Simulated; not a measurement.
Saddle point of CH$_{9}$AlOSi, singlet (CH₅Al ([CH3][AlH2]) + SiH₄O ([OH][SiH3]) → CH₆Si ([CH3][SiH3]) + AlH₃O ([OH][AlH2]); bonds formed: C2–Si5; dative contacts that become bonds: Al1–O6; bonds broken: Al1–C2, Si5–O6), PBE0-D4/def2-TZVP structure:

Al1  (-0.061, -1.498, 0.532)
C2  (-1.196, 0.287, 0.223)
H3  (-0.550, -2.486, -0.607)
H4  (-0.056, -1.910, 2.063)
Si5  (0.644, 1.058, -0.556)
O6  (1.395, -0.541, 0.068)
H7  (-0.336, 1.879, -1.347)
H8  (1.103, 1.944, 0.538)
H9  (1.689, 0.976, -1.641)
H10  (-1.633, -0.372, 1.013)
H11  (-1.357, 1.259, 0.695)
H12  (-1.861, 0.208, -0.635)
H13  (2.220, -0.803, -0.346)
(Å)

Energies are electronic, without zero-point energy. Barriers and step energies count from the start structure reached by relaxing down the imaginary mode; all methods use the PBE0-D4 structures, on which another method's saddle can fall below an end. Basis: def2-TZVPP, with def2-QZVPP for the basis limit; cores frozen in the correlated methods. B3LYP uses VWN-RPA correlation. Extrapolation: Hartree–Fock as exp(−7.88 √X), correlation as X^−2.97.

```
      method  barrier (kJ/mol)  step energy (kJ/mol)
       SPW92              56.0                  15.6
      PBE-D4              75.3                   3.9
     BLYP-D4              96.3                   3.7
   r2SCAN-D4              82.7                  12.2
      B97M-V              89.2                  11.8
     PBE0-D4              82.0                  11.0
    B3LYP-D4             100.2                   9.9
  r2SCAN0-D4                 ?                  16.0
    BHLYP-D4             108.9                  18.4
CAM-B3LYP-D4             102.5                  14.3
     wB97X-V              94.8                  13.3
     wB97M-V              89.9                  13.2
      B2PLYP             101.6                  10.0
    PBE-QIDH                 ?                  14.9
  RPA on PBE              97.0                  12.6
          HF                 ?                  18.3
         MP2              92.1                  12.9
        CCSD             102.4                  14.3
     CCSD(T)              95.6                  13.5
```

Problem. Fill in the withheld barriers. (To be estimated.)

Solution. Computed: HF 142.8; PBE-QIDH 87.7; r2SCAN0-D4 86.9 kJ/mol. Each is the energy of the saddle less that of the start structure, by the same method.

For comparison, the barrier by CCSD(T) at an estimated basis limit (MP2 extrapolated from triple and quadruple zeta, plus CCSD(T) − MP2 in triple zeta) is 93.2 kJ/mol.

T1 diagnostic: at most 0.012.

Ligand swaps between two centres remove the fluorinated layer in thermal atomic layer etching, and scramble precursors in the gas phase.

Labels in which every atom is bracketed show which atoms are joined, not bond orders.

For scale, one of the runs: CCSD(T)/def2-TZVPP, 272 basis functions, launched by `dft run in.yaml --threads 4 --pin off --events-out ev --progress --plain --max-ram 9574MiB`. The run took 2.7 min on 4 CPU threads of an Intel Xeon (shared host), with 6.8 GiB of host memory at its peak.
